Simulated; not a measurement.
Species: the berkelium ion Bk6+. Configuration: [Rn] 5f5.

Method: scalar-relativistic Kohn-Sham, PBE, spin-unpolarised, spherical densities, point nucleus; computed with a radial shooting solver on a logarithmic mesh with Libxc functionals.

Energy parts (eV):
total: -872659.26
kinetic: 1054197.98
electron-nucleus: -2227123.34
Hartree: 314331.30
exchange-correlation: -14065.20

Orbitals (lengths in bohr, moments of r in powers of bohr; r(max) is where P^2 peaks):
orbital  occ.  eigenvalue (eV)    r(max)
1s          2        -132457.7  0.007334
2s          2        -25350.04   0.04435
2p          6        -20625.57   0.03857
3s          2        -6572.856    0.1260
3p          6        -5279.115    0.1303
3d         10        -4255.482    0.1068
4s          2        -1789.576    0.2799
4p          6        -1368.304    0.3021
4d         10        -978.7338    0.3046
4f         14        -577.4964    0.2618
5s          2        -472.1072    0.5733
5p          6        -338.0406    0.6397
5d         10        -205.7716    0.7139
6s          2        -130.5378     1.179
6p          6         -94.5702     1.385
5f          5         -82.7525    0.8615

The highest occupied level is 5f at -82.753 eV. The density falls to 0.001 e/bohr^3 at r = 3.02 bohr.

The calculation behind this needed 0.17 s (wall time) on one thread (processor not recorded).
